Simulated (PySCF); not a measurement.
A computed series [M(H2O)2]2+

Computed with PySCF 2.14.0, PBE0, def2-SVP on the ligands, density fitting, scalar-relativistic core potentials, no spin-orbit coupling, vacuum. Each member is relaxed from one template within its symmetry. Distances are means of the shortest metal–ligand contacts, charges and spins Mulliken's; removal energies are rigid, with the ligand's formal charge and no counterpoise, so too large; for an anion taken off a cation in vacuum most of it is the attraction of opposite charges, and multiply charged cations can part far more cheaply with an electron moved from ligand to metal. lcecp potentials hold a fixed number of 4f electrons in the core, out of states, spins and gaps.

```json
{"metal": "La", "basis on the metal": "lcecp-0-SVP with ECP47", "point group": "D2d", "M–H2O (Å)": "2.594", "charge on M (e)": "1.63", "removal of one H2O (eV)": "1.95", "strongest infrared band, degenerate modes summed (cm⁻¹)": "552", "unstable modes (below −25 cm⁻¹)": "0 (lowest -24 cm⁻¹, within noise)"}
{"metal": "Eu", "basis on the metal": "lcecp-0-SVP with ECP53", "point group": "D2d", "M–H2O (Å)": "2.479", "charge on M (e)": "1.59", "removal of one H2O (eV)": "2.14", "strongest infrared band, degenerate modes summed (cm⁻¹)": "562", "unstable modes (below −25 cm⁻¹)": "0 (lowest -22 cm⁻¹, within noise)"}
{"metal": "Dy", "basis on the metal": "lcecp-0-SVP with ECP56", "point group": "D2d", "M–H2O (Å)": "2.435", "charge on M (e)": "1.57", "removal of one H2O (eV)": "2.22", "strongest infrared band, degenerate modes summed (cm⁻¹)": "563", "unstable modes (below −25 cm⁻¹)": "0 (lowest -18 cm⁻¹, within noise)"}
{"metal": "Yb", "basis on the metal": "lcecp-0-SVP with ECP60", "point group": "D2d", "M–H2O (Å)": "2.389", "charge on M (e)": "1.56", "removal of one H2O (eV)": "2.32", "strongest infrared band, degenerate modes summed (cm⁻¹)": "564", "unstable modes (below −25 cm⁻¹)": "0 (lowest -9 cm⁻¹, within noise)"}
{"metal": "Hg", "basis on the metal": "def2-SVP with ECP60", "point group": "D2d", "M–H2O (Å)": "2.047", "charge on M (e)": "1.24", "removal of one H2O (eV)": "4.06", "strongest infrared band, degenerate modes summed (cm⁻¹)": "3638", "unstable modes (below −25 cm⁻¹)": "0"}
{"metal": "Ra", "basis on the metal": "CRENBL with ECP78", "point group": "D2d", "M–H2O (Å)": "2.736", "charge on M (e)": "1.71", "removal of one H2O (eV)": "1.72", "strongest infrared band, degenerate modes summed (cm⁻¹)": "–", "unstable modes (below −25 cm⁻¹)": "2 (soft)"}
```

Problem. What does the calculation give for Nd, lcecp-0-SVP with ECP50?

Solution. point group: D2d, M–H2O (Å): 2.532, charge on M (e): 1.60, removal of one H2O (eV): 2.05, unstable modes (below −25 cm⁻¹): 2 (soft).
```xyz
7

Nd    0.0000    0.0000    0.0000
O     0.0000    0.0000    2.5317
H     0.5397    0.5397    3.1365
H    -0.5397   -0.5397    3.1365
O     0.0000    0.0000   -2.5317
H     0.5397   -0.5397   -3.1365
H    -0.5397    0.5397   -3.1365
```

From La to Yb the M–H2O distance shrinks by 0.20 Å, the lanthanide contraction, and the energy to remove one H2O rises by 0.37 eV.

Members with unstable modes aren't minima as they stand: saddle points kept by symmetry or, where the modes are soft, flat surfaces and noise. One start shape was tried for each, so a minimum needn't be the lowest isomer. Oxidation states forced by the potential, rare, strongly oxidising or of another configuration in reality: [La(H2O)2]2+, [Nd(H2O)2]2+, [Dy(H2O)2]2+.

Time and hardware: 28 timed runs behind this (inputs of 7 atoms) took 0.2 to 40 s of wall time each (median 9 s), on 2 threads of various AMD EPYC and Arm Neoverse processors. The hosts were shared with other jobs, which can slow a run.
